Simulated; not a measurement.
Reactions of `CN[Si](F)(Cl)OC`.

Program: an electronic-structure code. Geometries: PBE0-D4/def2-TZVP. ΔE: electronic, gas phase. CCSD(T)/CBS adds triple-zeta CCSD(T) − MP2 to the extrapolated MP2 energy (def2 sets, frozen cores). This one scheme is used for every species, atoms too. Functionals use def2-TZVPP. B3LYP here is the variant with VWN-RPA as its local correlation; programs differ in this. No spin–orbit coupling; open shells (•) take unrestricted orbitals. Spin–orbit coupling would lower the free atoms: a little for C, Cl, F, O, Si. def2 core potentials past Kr. Bonds to In, Se are less sure, by a few kJ/mol each and by 10 to 20 or more in all where they break to atoms, as the def2 sets lack core-valence functions. Scalar relativity is left out up to krypton. Each species was taken in one conformer, which may not be the lowest.

| reaction | r2SCAN-D4 (kJ/mol) | B3LYP-D4 (kJ/mol) | MP2/CBS(def2) (kJ/mol) |
| --- | --- | --- | --- |
| `CN[Si](F)(Cl)OC` + CH₃SH → `CO[Si](F)(Cl)SC` + CH₃NH₂ | 11 | 14 | 10 |
| `CN[Si](F)(Cl)OC` + `O[Si](Cl)(Cl)Cl` → `CO[Si](Cl)(Cl)Cl` + `CN[Si](O)(F)Cl` | -4 | -4 | -6 |
| `CN[Si](F)(Cl)OC` + H₂ → `CN[SiH](Cl)OC` + H–F | 143 | 136 | 135 |
| `CN[Si](F)(Cl)OC` + H–F → `CN[Si](F)(F)OC` + HCl | -53 | -54 | -43 |
| `CN[Si](F)(Cl)OC` + H₂ → `CN[SiH](F)OC` + HCl | 95 | 88 | 97 |
| `CN[Si](F)(Cl)OC` + H₂Se → `CO[Si](F)(Cl)[SeH]` + CH₃NH₂ | 16 | 19 | 11 |
| `CN[Si](F)(Cl)OC` → 2 C• + Cl• + F• + 7 H• + N• + O• + Si• | 5495 | 5480 | 5623 |
| `CN[Si](F)(Cl)OC` + `C[N](C)[In]([OH])[O][SiH3]` → `C[O][In]([O][SiH3])[N](C)C` + `CO[Si](N)(F)Cl` | 19 | 18 | 25 |
| `CN[Si](F)(Cl)OC` + `NCS` → `CO[Si](N)(F)Cl` + `CNCS` | -14 | -12 | -15 |
| `CN[Si](F)(Cl)OC` + `[CH3][In]([F])[SeH]` → `CO[Si](F)(Cl)[SeH]` + `C[NH][In]([CH3])[F]` | 126 | 126 | 116 |

**Question.** Give the CCSD(T)/CBS values in the same order. (Best estimate.)

**Answer.** The calculation gave: 14, -5, 133, -50, 88, 16, 5502, 22, -14, 119 kJ/mol.

Largest T1 diagnostic: 0.015, for `C[O][In]([O][SiH3])[N](C)C`.

Wall-clock times of runs on species here (2 to 20 atoms): PBE0-D4/def2-TZVPP single point (22 runs), 0.05 to 7 s each on 2 to 4 threads, plus one NVIDIA H100 GPU for 8 of the runs; PBE0-D4/def2-TZVP vibrational analysis (13 runs), 0.15 s to 3.6 min each on 2 to 4 threads, plus one NVIDIA H100 GPU for one of the runs. They ran on various AMD EPYC, Arm Neoverse and Intel Xeon processors (where recorded). Some hosts and some GPUs were shared, and the program was a development build.
